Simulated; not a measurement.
Consider the redistribution: `C=C[NH][Zn][CH3]` + `C[N](C)[GaH2]` → `[CH3][Zn][N](C)C` + `C=C[NH][GaH2]`.

Calculated with an electronic-structure code (gas phase, PBE0-D4/def2-TZVP geometries, no zero-point term in ΔE). CBS: MP2 limit from def2 TZ/QZ plus the TZ coupled-cluster correction, frozen cores. DFT in def2-TZVPP. B3LYP here is the variant with VWN-RPA as its local correlation; programs differ in this. For Ga outer-core shells are correlated without core-valence functions, which leaves a few kJ/mol of doubt a bond. Scalar relativity is left out up to krypton. Each species was taken in one conformer, which may not be the lowest.

```tsv
level	ΔE (kJ/mol)	difference from CCSD(T)/CBS
PBE-D4	13.2	-3.4
revPBE-D4	13.6	-3.0
B3LYP-D4	13.9	-2.7
r2SCAN	13.5	-3.1
LC-ωPBE	14.1	-2.5
CCSD/def2-TZVPP	15.4	-1.2
HF/def2-QZVPP	13.9	-2.7
MP2/def2-QZVPP	15.8	-0.8
SCS-MP2/def2-QZVPP	15.1	-1.5
CCSD/CBS(def2)	16.1	-0.5
CCSD(T)/CBS	16.6	0
```

Largest T1 diagnostic among the species: 0.015.

From BLYP to BHLYP (50 % exact exchange), in def2-TZVPP and without D4, ΔE moves by +3.2 kJ/mol. Leaving LDA and LC-ωPBE aside and taking each functional with its dispersion term where it has one, the values, not all of them listed here, spread over 2.2 kJ/mol, from BLYP-D4 to BHLYP-D4.

CCSD(T)/CBS has its own doubt, a few kJ/mol and more with outer-core shells, so smaller differences from it don't rank the levels.

Wall-clock times of runs on species here (10 to 14 atoms): revPBE-D4/def2-TZVPP single point (4 runs), 1.9 to 5.5 s each on 2 to 4 threads; PBE0-D4/def2-TZVP vibrational analysis (4 runs), 2.2 to 3 min each on 2 to 4 threads, plus one NVIDIA H100 GPU for one of the runs. They ran on Arm Neoverse V1 or Arm Neoverse V2 (where recorded). Some hosts and some GPUs were shared, so the times are rough. The program was a development build.
